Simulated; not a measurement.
Total energies of trans-[Co(NCS)2(acac)2]- (C12H14CoN2O4S2⁻) from the program at PBE-D4/def2-TZVP, gas phase (1 Eh = 27.2114 eV = 2625.5 kJ/mol). The reference geometry is relaxed at PBE-D4/def2-SVP.

```csv
state,geometry,energy (Eh)
charge -1 singlet,reference,-3054.33422
charge 0 doublet,reference,-3054.20568
charge 0 doublet,relaxed at PBE-D4/def2-SVP,-3054.20731
charge -1 triplet,relaxed at PBE-D4/def2-SVP,-3054.30649
charge -1 quintet,relaxed at PBE-D4/def2-SVP,-3054.29710
```

Single mean-field runs in def2-TZVP are fitted with def2-universal-jkfit.

(1) Work out the vertical ionisation energy to the doublet.

(2) How much does the charge 0 doublet relax, and what is the adiabatic ionisation energy?

(3) Which of the charge -1 states is lowest, and how far above it are the others?

(1) E(charge 0 doublet) − E(charge -1 singlet) = -3054.20568 − (-3054.33422) = 0.12854 Eh = 3.50 eV. For comparison, −ε of the highest occupied level is 1.52 eV at this level, 1.98 eV less.

(2) Relaxation: -3054.20568 − (-3054.20731) = 0.00163 Eh = 0.04 eV. Adiabatic ionisation energy: 0.12691 Eh = 3.45 eV, without zero-point energy. 

(3) The singlet. triplet: -3054.30649 − (-3054.33422) = 0.02773 Eh = 72.8 kJ/mol; quintet: -3054.29710 − (-3054.33422) = 0.03712 Eh = 97.5 kJ/mol.

The restricted singlet is unstable towards broken spin symmetry in Hartree–Fock (as tested in another run); at PBE-D4/def2-TZVP this wasn't settled. At PBE-D4/def2-TZVP the gap within one spin of the charge 0 doublet nearly closes, so an electron or hole may be smeared out by delocalisation error. At PBE-D4/def2-TZVP the gap within one spin of the relaxed charge 0 doublet nearly closes, so an electron or hole may be smeared out by delocalisation error.

Timing: 5 timed runs behind this (PBE-D4/def2-TZVP single point; inputs of 35 atoms) took 4.4 to 21 s of wall time each (median 13 s), on one NVIDIA H100 GPU, with 2 threads of AMD EPYC 7R13. Launch command: `dft run in.yaml --threads 2 --pin off --events-out ev --progress --plain --max-ram 22528MiB --backend cuda --devices 0, --max-vram 18GiB`. The hosts and some GPUs were shared with other jobs. The program was a development build.
